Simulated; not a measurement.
Reaction (silylene formation by 1,1-elimination): `C[SiH2][SiH2][SiH2]F` → `C[SiH2][SiH2]F` + `[SiH2]`

Program: an electronic-structure code. Geometries: PBE0-D4/def2-TZVP. ΔE: electronic, gas phase. CCSD(T)/CBS adds triple-zeta CCSD(T) − MP2 to the extrapolated MP2 energy (def2 sets, frozen cores). This one scheme is used for every species. Functionals use def2-TZVPP. B3LYP here is the variant with VWN-RPA as its local correlation; programs differ in this. Each species was taken in one conformer, which may not be the lowest.

| level | ΔE (kJ/mol) | difference from CCSD(T)/CBS |
| --- | --- | --- |
| r2SCAN-D4 | 271.3 | 25.0 |
| PBE0-D4 | 267.4 | 21.1 |
| B3LYP-D4 | 243.3 | -3.0 |
| B3LYP | 227.7 | -18.6 |
| HF/def2-TZVPP | 215.4 | -30.9 |
| SCS-MP2/def2-TZVPP | 240.4 | -5.9 |
| CCSD/def2-TZVPP | 233.2 | -13.1 |
| MP2/def2-QZVPP | 258.8 | 12.5 |
| HF/CBS(def2) | 215.2 | -31.1 |
| CCSD/CBS(def2) | 240.1 | -6.2 |
| CCSD(T)/CBS | 246.3 | 0 |

Largest T1 diagnostic among the species: 0.014.

The D4 term adds +15.7 kJ/mol with B3LYP and +8.9 kJ/mol with PBE0; it sums over pairs of atoms, weighted by their polarisabilities, and B3LYP, whose exchange is more repulsive, gets the larger term. From PBE to PBE0 (25 % exact exchange), in def2-TZVPP and without D4, ΔE moves by +6.2 kJ/mol. In def2-TZVPP, CCSD(T) changes the Hartree–Fock value by +24.1 kJ/mol (the triples alone add +6.2 kJ/mol) and MP2 changes it by +39.5 kJ/mol.

CCSD(T)/CBS has its own doubt, a few kJ/mol and more with outer-core shells, so smaller differences from it don't rank the levels.

Wall times of runs on species here (3 to 14 atoms): PBE0-D4/def2-TZVPP single point (3 runs), 0.25 to 2.1 s each on 2 to 4 threads, plus one NVIDIA H100 GPU for one of the runs; PBE0-D4/def2-TZVP vibrational analysis (2 runs), 0.9 to 95 s each on 2 to 4 threads. They ran on AMD EPYC 7B13 or AMD EPYC 7R13 (where recorded). Some hosts and some GPUs were shared with other jobs. The program was a development build.
